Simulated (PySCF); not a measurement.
## Löwdin shares of the frontier orbitals

Compound: Ru(NH3)2(CO)3, C₃H₆N₂O₃Ru (singlet state).
Cartesian coordinates in Å at the PBE0-D3(BJ)/def2-SVP level; atoms count from 1:
```xyz
15
C3H6N2O3Ru angstrom
Ru     0.4634   -0.0044    0.2465
N     -1.6537   -0.0304    0.9071
H     -2.1544   -0.8736    0.6314
H     -2.1926    0.7731    0.5883
H     -1.6612   -0.0047    1.9261
N     -0.3452    0.0086   -1.9760
H     -1.2605   -0.3976   -2.1650
H      0.3211   -0.5274   -2.5293
H     -0.3517    0.9520   -2.3585
C      2.2295    0.0080   -0.2803
O      3.3256    0.0105   -0.6381
C      0.6884    1.6692    1.0847
O      0.8909    2.5942    1.7533
C      0.7247   -1.6673    1.0908
O      0.9430   -2.5865    1.7630
```

Theory: TDDFT PBE0/def2-SVPD, vertical, gas phase, core orbitals frozen in the response, def2 core potentials past Kr in PySCF 2.14.0, density-fitted response routines. Spin–orbit coupling is left out.

Frontier orbitals with the atoms that hold most of them (Löwdin shares over 4%, at most four atoms; ? is withheld):

```json
{"orbital": "LUMO+2", "ε (eV)": "0.57", "atoms": "Ru1 17%, C12 13%, C14 13%, O13 9%"}
{"orbital": "LUMO+1", "ε (eV)": "-0.82", "atoms": "Ru1 34%, N6 9%, H7 8%, C10 8%"}
{"orbital": "LUMO", "ε (eV)": "-0.97", "atoms": "?"}
{"orbital": "HOMO", "ε (eV)": "-5.23", "atoms": "Ru1 55%, C14 11%, C12 11%, O15 7%"}
{"orbital": "HOMO-1", "ε (eV)": "-5.56", "atoms": "?"}
{"orbital": "HOMO-2", "ε (eV)": "-6.87", "atoms": "Ru1 71%, O11 10%, C10 8%"}
{"orbital": "HOMO-3", "ε (eV)": "-7.42", "atoms": "Ru1 64%, O11 9%, C10 6%, O15 6%"}
```

**Question.** Which atoms hold the LUMO, and with what shares?

**Answer.** Ru1 (bonded to 3 C and 2 N) 29%; H4 (bonded to N) 10%; H3 (bonded to N) 10%; N2 (bonded to Ru and 3 H) 9%. By element: ruthenium 29%, hydrogen 19% or more, nitrogen 9% or more.

**Question.** Which atoms hold the HOMO-1, and with what shares?

**Answer.** Ru1 (bonded to 3 C and 2 N) 57%; C12 (bonded to O and Ru) 9%; C14 (bonded to O and Ru) 9%; O13 (bonded to C) 8%. By element: ruthenium 57%, carbon 18% or more, oxygen 8% or more.

**Question.** The HOMO–LUMO gap is 4.26 eV. Where does the response calculation put the lowest singlet, and from which orbitals?

**Answer.** S1 is at 2.84 eV (f = 0.0000), 1.41 eV below the gap, made of HOMO→LUMO (55%), HOMO→LUMO+1 (41%). 

For S1 the Löwdin share of ruthenium is 55% in HOMO and 29% in LUMO.

Next come S2 at 3.11 eV (f 0.0049), HOMO-1→LUMO (65%), HOMO-1→LUMO+1 (30%); S3 at 3.23 eV (f 0.027), HOMO→LUMO+1 (55%), HOMO→LUMO (41%); S4 at 3.56 eV (f 0.016), HOMO-1→LUMO+1 (65%), HOMO-1→LUMO (29%); S5 at 4.26 eV (f 0.0042), HOMO-2→LUMO+1 (44%), HOMO-2→LUMO (31%), HOMO→LUMO+3 (18%).

Run time: the TDDFT PBE0/def2-SVPD run behind this (15 atoms in its input) took 5.7 min (wall time) on one thread of Intel Xeon at 2.7 GHz, with a peak memory of 1.3 GiB. The host was shared with other jobs.
